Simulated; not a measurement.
**Two structures, one formula**

Two relaxed structures of C₂H₅OSi (charge +1), singlet (PBE0-D4/def2-TZVP; forces vanish, vibrations not checked).

A:

```json
{"atom": "O1", "x (Å)": "2.6000", "y (Å)": "-0.3532", "z (Å)": "-0.2434"}
{"atom": "C2", "x (Å)": "1.5893", "y (Å)": "0.1174", "z (Å)": "-0.3304"}
{"atom": "C3", "x (Å)": "0.3072", "y (Å)": "0.6438", "z (Å)": "-0.4026"}
{"atom": "Si4", "x (Å)": "-1.0314", "y (Å)": "-0.5483", "z (Å)": "0.4721"}
{"atom": "H5", "x (Å)": "0.0383", "y (Å)": "0.7623", "z (Å)": "-1.4604"}
{"atom": "H6", "x (Å)": "0.3007", "y (Å)": "1.6170", "z (Å)": "0.1054"}
{"atom": "H7", "x (Å)": "-2.2712", "y (Å)": "0.2178", "z (Å)": "0.2533"}
{"atom": "H8", "x (Å)": "-0.9421", "y (Å)": "-1.8192", "z (Å)": "-0.2711"}
{"atom": "H9", "x (Å)": "-0.5908", "y (Å)": "-0.6375", "z (Å)": "1.8769"}
```

B:

O1  (3.206, -0.616, -0.199)
C2  (-0.887, -0.402, 0.368)
C3  (0.086, 0.562, -0.322)
Si4  (1.829, -0.053, -0.277)
H5  (-0.120, 0.707, -1.391)
H6  (0.138, 1.551, 0.152)
H7  (-1.878, 0.051, 0.286)
H8  (-0.922, -1.376, -0.118)
H9  (-0.664, -0.530, 1.427)
(Å)

Program: an electronic-structure code. Basis: def2-TZVPP. Cores are frozen in the correlated methods. B3LYP uses VWN-RPA correlation.

Question: Which structure is lower at CCSD(T), and by how much? (Judge from chemistry; the value comes from the calculation.)

Answer: By the calculation: A, by 9.13 kcal/mol (electronic energy, against the other). By their contacts, A is C₂H₅OSi ([O][C][CH2][SiH3]), total charge +1 and B is C₂H₅OSi ([CH3][CH2][Si][O]), total charge +1.

All methods give the same order:

```json
{"method": "PBE-D4", "E(B) − E(A) (kcal/mol)": "5.71"}
{"method": "r2SCAN-D4", "E(B) − E(A) (kcal/mol)": "8.78"}
{"method": "PBE0-D4", "E(B) − E(A) (kcal/mol)": "9.36"}
{"method": "B3LYP-D4", "E(B) − E(A) (kcal/mol)": "8.94"}
{"method": "wB97M-V", "E(B) − E(A) (kcal/mol)": "9.21"}
{"method": "HF", "E(B) − E(A) (kcal/mol)": "25.16"}
{"method": "MP2", "E(B) − E(A) (kcal/mol)": "5.81"}
{"method": "CCSD", "E(B) − E(A) (kcal/mol)": "11.38"}
{"method": "CCSD(T)", "E(B) − E(A) (kcal/mol)": "9.13"}
```

No T1 diagnostic of these runs exceeds 0.022.

Labels in which every atom is bracketed show which atoms are joined, not bond orders.

For scale, one of the runs: CCSD(T)/def2-TZVPP, 205 basis functions, launched by `dft run in.yaml --threads 2 --pin off --events-out ev --progress --plain --max-ram 4352MiB`. The run took 63 s on 2 CPU threads of an Arm Neoverse V1 (shared host), with 2.6 GiB of host memory at its peak.
